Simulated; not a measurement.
The numbers below are computed, except where a source is named.
All-electron atom: the chromium ion Cr3+ in [Ne] 3s2 3p4 3d3 4p2 (not the ground configuration). Code: a radial shooting solver on a logarithmic mesh with Libxc functionals. Model: scalar-relativistic Kohn-Sham, TASK exchange with Perdew-Wang LDA correlation, spin-polarised, spherical densities, finite nucleus; open shells are filled with parallel spins first; meta-GGA in the generalised Kohn-Sham scheme; Fermi nuclear charge, rms radius 3.6452 fm.

Normalised radial functions P(r) = r R(r), r in bohr:

```
   r/bohr * 3s down (the largest magnitude, 1.12, reaches the edge; | marks zero)
 0.008781                             |    *
    0.013                             |     *
  0.01923                             |       *
  0.02846                             |        *
  0.04212                             |       *
  0.06234                             |    *
  0.09226                           * |
   0.1365                  *          |
   0.2021              *              |
   0.2967                     *       |
   0.4391                             |         *
   0.6498                             |                          *
   0.9616                             |                         *
    1.423                             |           *
    2.106                             |  *
    3.117                             *
    4.613                             *
    6.827                             *
```

3s down: eigenvalue -128.54 eV, 2 radial nodes at r = 0.0831, 0.359 bohr, <r> = 0.877 bohr, 90 % of the charge inside 1.30 bohr.

The run behind this took 0.19 s of wall time on one thread (processor not recorded).
